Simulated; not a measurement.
All-electron atom: Fr II in [Rn].

Calculated with a radial shooting solver on a logarithmic mesh with Libxc functionals: scalar-relativistic Kohn-Sham, SCAN, spin-polarised, spherical densities, finite nucleus; meta-GGA in the generalised Kohn-Sham scheme; Fermi nuclear charge, rms radius 5.6951 fm.

Energy parts (eV):
| part | energy |
|---|---|
| total | -659930.32 |
| kinetic | 759169.90 |
| electron-nucleus | -1656640.83 |
| Hartree | 249222.87 |
| exchange-correlation | -11682.26 |

Orbitals (lengths in bohr, moments of r in powers of bohr; r(90%) holds 90 % of the orbital's charge):
orbital,occ.,eigenvalue (eV),r(90%),<r>
1s,2,-101429.0,0.0273,0.01480
2s,2,-18593.61,0.0969,0.06219
2p,6,-15719.81,0.0934,0.05718
3s,2,-4605.390,0.235,0.1603
3p,6,-3791.524,0.244,0.1634
3d,10,-3020.997,0.230,0.1485
4s,2,-1125.824,0.500,0.3500
4p,6,-858.3168,0.542,0.3747
4d,10,-566.8853,0.580,0.3912
4f,14,-251.7648,0.622,0.3972
5s,2,-230.3992,1.06,0.7514
5p,6,-151.6089,1.21,0.8476
5d,10,-63.8873,1.52,1.034
6s,2,-34.4167,2.55,1.775
6p,6,-17.8387,3.25,2.226

The highest occupied level is 6p at -17.839 eV. Summed over all electrons, <r^2> = 65.13 bohr^2, which gives a Langevin (diamagnetic) susceptibility term of -51.6 x 10^-6 cm^3/mol. The electron density at the nucleus is 4.457e+06 e/bohr^3 (large components only). The density falls to 0.001 e/bohr^3 at r = 4.18 bohr. For comparison, the ionisation energy in NIST's Atomic Spectra Database is 22 eV (semi-empirical). In exact Kohn-Sham theory the highest level is minus the ionisation energy, but local and semilocal functionals leave it too shallow, through self-interaction and a potential that decays too fast; potentials with the right tail come closer.

Beside tabulated values, note that scalar-relativistic runs lack spin-orbit coupling.

Time and hardware: the calculation behind this took 0.29 s of wall time on one thread (processor not recorded).
